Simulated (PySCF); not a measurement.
# Electronic absorption of [Pt(CN)(CO)3]-

[Pt(CN)(CO)3]-, C4NO3Pt (charge -1 and singlet state).
Bonds: Pt1–C2, Pt1–C4, Pt1–C6, Pt1–C8, C2–N3, C4–O5, C6–O7, C8–O9.

Method: PySCF 2.14.0, density-fitted response routines, TDDFT CAM-B3LYP/def2-SVPD, vertical, gas phase, core orbitals frozen in the response, def2 core potentials past Kr. Geometry: PBE0-D3(BJ)/def2-SVP; no solvent, vibrations or thermal averaging. Spin–orbit coupling is left out.

| state | E (eV) | E (hartree) | f | \|μ\| (D) | main configurations (H = HOMO, L = LUMO) |
| --- | --- | --- | --- | --- | --- |
| S1 | 4.24 | 0.1559 | 0.0000 | 0.01 | H→L (97%) |
| S2 | 4.66 | 0.1713 | 0.0019 | 0.33 | H→L+2 (37%), H→L+3 (24%), H-2/H-1→L (≥21%) |
| S3 | 4.66 | 0.1714 | 0.0020 | 0.33 | H→L+3 (37%), H→L+2 (24%), H-2/H-1→L (≥20%) |
| S4 | 4.92 | 0.1808 | 0.0041 | 0.47 | H-2/H-1→L+1 (≥29%), H-2/H-1→L (≥20%), H→L+4 (19%) |
| S5 | 4.92 | 0.1809 | 0.0020 | 0.33 | H-2/H-1→L+1 (≥32%), H-2/H-1→L (≥20%), H→L+5 (18%) |
| S6 | 4.95 | 0.1818 | 0.076 | 2.01 | H→L+1 (74%) |
| S7 | 5.05 | 0.1856 | 0.0004 | 0.15 | H-2/H-1→L+1 (≥39%), H→L+4 (22%), H→L+5 (20%) |
| S8 | 5.05 | 0.1858 | 0.0004 | 0.15 | H-2/H-1→L+1 (≥40%), H→L+5 (22%), H→L+4 (18%) |
| S9 | 5.13 | 0.1887 | 0.0000 | 0.01 | H-2/H-1→L+2 (≥43%), H-2/H-1→L+3 (≥29%) |

Triplets (Tamm–Dancoff): T1 4.01 eV, H→L+1 (92%); T2 4.13 eV, H→L (96%); T3 4.30 eV, H→L+2 (83%); T4 4.30 eV, H→L+3 (82%).

The lowest singlet lies at 4.24 eV (292 nm, ultraviolet) and is dark (f under 0.0005); its leading configuration is HOMO→LUMO (97%). The strongest level in the table is S6 at 4.95 eV (251 nm, f = 0.076). S2/S3, S4/S5 and S7/S8 lie within about 0.01 eV of each other in each set; the point group C3v has degenerate representations, and within a degenerate level the listed configurations can mix freely. For S1 the Löwdin share of platinum is 44% in HOMO and at most 13% in LUMO. Orbital energies (eV): HOMO-3 -5.89, HOMO-2 -4.36, HOMO-1 -4.35, HOMO -3.76, LUMO 4.05, LUMO+1 4.48, LUMO+2 4.52. Weighted by f, the mean energy of these states is 4.93 eV. No detachment energy is given for this anion; states above it aren't bound, and a finite basis only mimics them. Orbitals of the list HOMO-3 to LUMO+2 that lie within 0.01 eV of each other are written together with a slash and their weights summed (≥ marks a lower bound); for degenerate orbitals outside that list single weights are arbitrary. Singlets were solved by full linear response, triplets in the Tamm–Dancoff approximation. The highest level found (5.26 eV, f 0.0068 so far) is left out, since the window may have cut off a degenerate partner.

Hardware: one thread, Intel Xeon at 2.50 GHz (x86_64), on a shared host. Cost: 2.6 min wall (grids of density and orbitals included), 1.1 GiB resident at most.
